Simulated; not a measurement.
Values are calculated unless marked as measured or tabulated.
Species: No XII. Configuration: [Rn] 5f5. Level of theory: scalar-relativistic Kohn-Sham, BLYP, spin-polarised, spherical densities, finite nucleus; open shells are filled with parallel spins first (spin-orbit coupling, left out, can overturn this in heavy ions); Fermi nuclear charge, rms radius 5.9 fm (estimated from 0.836 A^(1/3) + 0.57 fm) (a radial shooting solver on a logarithmic mesh with Libxc functionals).

Normalised radial functions P(r) = r R(r), r in bohr:

```
   r/bohr * 6s up (the largest magnitude, 1.14, reaches the edge; | marks zero)
 0.001773                             |   *
 0.002365                             |   *
 0.003129                             |   *
 0.004173                             |   *
 0.005521                             |   *
 0.007364                             |  *
 0.009744                             | *
    0.013                             *
   0.0172                          *  |
  0.02293                        *    |
  0.03059                       *     |
  0.04047                        *    |
  0.05398                             *
  0.07142                             |     *
  0.09526                             |        *
    0.126                             |  *
   0.1681                     *       |
   0.2224                 *           |
   0.2967                             *
   0.3957                             |              *
   0.5236                             |            *
   0.6983                    *        |
   0.9239  *                          |
    1.232    *                        |
     1.63                 *           |
    2.175                          *  |
    2.877                             *
    3.838                             *
```

6s up: eigenvalue -248.80 eV, 5 radial nodes at r = 0.0126, 0.0533, 0.137, 0.299, 0.628 bohr, <r> = 1.07 bohr, 90 % of the charge inside 1.49 bohr.

Cost: the run behind this took 0.4 s of wall time on one thread (processor not recorded).
